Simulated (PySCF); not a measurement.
**Basis-set dependence of population analyses: `NB(Cl)C[SiH3]`**

Species: CH₇BClNSi.
Cartesian coordinates in Å at the PBE0-D3(BJ)/def2-SVP level; atoms count from 1:
```xyz
12
CH7BClNSi angstrom
N     -2.0023    0.2187    0.6870
B     -1.0037   -0.5803    0.1343
Cl    -1.4625   -1.6304   -1.2388
C      0.4862   -0.5632    0.6163
Si     1.5678    0.4851   -0.5210
H     -1.8329    0.8481    1.4598
H     -2.9519    0.2247    0.3393
H      0.9070   -1.5819    0.6062
H      0.5829   -0.1620    1.6391
H      1.5705   -0.0670   -1.9083
H      1.0522    1.8893   -0.5685
H      2.9769    0.5249   -0.0189
```

PBE0 throughout (PySCF), one geometry, spherical d and f functions. One conformer (not necessarily the lowest) at the PBE0-D3(BJ)/def2-SVP geometry, without solvent, vibrations or thermal averaging. Atoms taken as equivalent share a column and are averaged. The first 7 of 8 kinds of atom are listed.

Mulliken charges (e):

```csv
basis,functions,N1,B2,Cl3,C4,Si5,H6/H7,H8/H9
STO-3G,40,-0.456,+0.342,-0.264,-0.396,+0.542,+0.220,+0.075
6-31G,67,-0.823,+0.458,-0.142,-0.842,+0.541,+0.344,+0.209
pcSseg-0,67,-0.810,+0.799,-0.290,-1.307,+0.511,+0.333,+0.280
6-31G*,92,-0.773,+0.395,-0.200,-0.720,+0.359,+0.358,+0.205
cc-pVDZ,113,-0.005,-0.017,-0.184,-0.212,+0.205,+0.107,+0.067
def2-SVP,113,-0.080,-0.009,-0.166,-0.333,+0.331,+0.143,+0.087
aug-cc-pVDZ,186,+0.017,+0.627,-0.390,+0.455,-0.639,-0.023,-0.406
"6-311+G(2d,p)",193,-0.656,+0.679,-0.291,-0.732,+0.341,+0.250,+0.172
def2-TZVP,209,-0.438,+0.175,-0.201,-0.386,+0.142,+0.247,+0.140
cc-pVTZ,256,-0.216,+0.107,-0.187,-0.309,+0.153,+0.160,+0.108
IGLO-III,263,-0.528,+0.448,-0.175,-0.699,+0.703,+0.217,+0.154
```

IAO charges (e):

```tsv
basis	functions	N1	B2	Cl3	C4	Si5	H6/H7	H8/H9
STO-3G	40	-0.446	+0.162	-0.117	-0.629	+0.651	+0.237	+0.140
6-31G	67	-0.549	+0.222	-0.146	-0.661	+0.462	+0.283	+0.170
pcSseg-0	67	-0.510	+0.206	-0.145	-0.672	+0.454	+0.273	+0.170
6-31G*	92	-0.549	+0.243	-0.149	-0.678	+0.592	+0.277	+0.163
cc-pVDZ	113	-0.541	+0.233	-0.147	-0.677	+0.587	+0.278	+0.163
def2-SVP	113	-0.532	+0.227	-0.139	-0.677	+0.608	+0.273	+0.160
aug-cc-pVDZ	186	-0.569	+0.242	-0.149	-0.686	+0.589	+0.287	+0.167
6-311+G(2d,p)	193	-0.571	+0.242	-0.146	-0.698	+0.621	+0.287	+0.168
def2-TZVP	209	-0.570	+0.245	-0.146	-0.702	+0.630	+0.286	+0.168
cc-pVTZ	256	-0.569	+0.246	-0.148	-0.699	+0.615	+0.286	+0.168
IGLO-III	263	-0.574	+0.242	-0.143	-0.701	+0.629	+0.287	+0.168
```

Hirshfeld charges (e):

| basis | functions | N1 | B2 | Cl3 | C4 | Si5 | H6/H7 | H8/H9 |
| --- | --- | --- | --- | --- | --- | --- | --- | --- |
| STO-3G | 40 | -0.184 | +0.203 | -0.242 | -0.153 | +0.351 | +0.125 | +0.014 |
| 6-31G | 67 | -0.224 | +0.155 | -0.139 | -0.211 | +0.279 | +0.136 | +0.046 |
| pcSseg-0 | 67 | -0.227 | +0.145 | -0.126 | -0.220 | +0.307 | +0.136 | +0.038 |
| 6-31G* | 92 | -0.224 | +0.159 | -0.142 | -0.209 | +0.279 | +0.136 | +0.049 |
| cc-pVDZ | 113 | -0.228 | +0.152 | -0.123 | -0.225 | +0.301 | +0.137 | +0.046 |
| def2-SVP | 113 | -0.236 | +0.151 | -0.110 | -0.231 | +0.309 | +0.136 | +0.045 |
| aug-cc-pVDZ | 186 | -0.248 | +0.163 | -0.104 | -0.242 | +0.305 | +0.134 | +0.048 |
| 6-311+G(2d,p) | 193 | -0.246 | +0.157 | -0.105 | -0.236 | +0.308 | +0.134 | +0.047 |
| def2-TZVP | 209 | -0.246 | +0.161 | -0.109 | -0.236 | +0.302 | +0.135 | +0.048 |
| cc-pVTZ | 256 | -0.245 | +0.162 | -0.114 | -0.235 | +0.300 | +0.136 | +0.048 |
| IGLO-III | 263 | -0.253 | +0.159 | -0.094 | -0.240 | +0.300 | +0.133 | +0.047 |

Some averages cover members that differ in this geometry, most widely: H6/H7, Mulliken in aug-cc-pVDZ -0.042 to -0.004; H8/H9, Mulliken in aug-cc-pVDZ -0.423 to -0.390; H8/H9, Mulliken in IGLO-III +0.139 to +0.169; H8/H9, Mulliken in 6-31G +0.195 to +0.224 e.

Q: Which scheme is steadiest as the basis changes?

A: Largest range over the bases for any column: Hirshfeld 0.15 e, IAO 0.20 e, Mulliken 1.76 e. Hirshfeld charges move least and Mulliken charges most, counted in e. Without the minimal STO-3G basis the ranges are Hirshfeld 0.05, IAO 0.18, Mulliken 1.76 e.

Q: How much do the charges still move between the two largest bases, cc-pVTZ and IGLO-III?

A: At most, over all atoms: Mulliken 0.550 e, IAO 0.014 e, Hirshfeld 0.020 e.

Q: What do the same runs give for the total energy, the frontier levels and the dipole moment?

A: 
```csv
basis,energy (Eh),HOMO (eV),LUMO (eV),μ (D)
STO-3G,-861.4668,-6.02,3.67,3.29
6-31G,-871.1758,-8.08,0.64,3.21
pcSseg-0,-870.1515,-8.25,0.57,3.21
6-31G*,-871.2454,-8.02,0.62,2.98
cc-pVDZ,-871.3002,-8.05,0.57,2.86
def2-SVP,-870.9718,-8.05,0.60,2.75
aug-cc-pVDZ,-871.3137,-8.26,-0.37,2.67
"6-311+G(2d,p)",-871.3525,-8.26,-0.23,2.65
def2-TZVP,-871.3617,-8.23,0.28,2.65
cc-pVTZ,-871.3689,-8.21,0.33,2.70
IGLO-III,-871.3640,-8.22,0.17,2.56
```

The dipole is fixed by the density alone, so its range of 0.73 D shows that the density itself changes with the basis, not only its division among atoms.

Cost: 11 timed runs behind this (inputs of 12 atoms) took 3.2 to 40 s of wall time each (median 11 s), on one thread of Arm Neoverse V1. Of these: PBE0/STO-3G NMR shielding, 3.2 s; PBE0/6-31G NMR shielding, 6.7 s; PBE0/def2-SVP NMR shielding, 10 s; PBE0/aug-cc-pVDZ NMR shielding, 24 s; PBE0/def2-TZVP NMR shielding, 27 s; PBE0/IGLO-III NMR shielding, 40 s. This isn't a like-for-like benchmark. The hosts were shared with other jobs, which can slow a run.
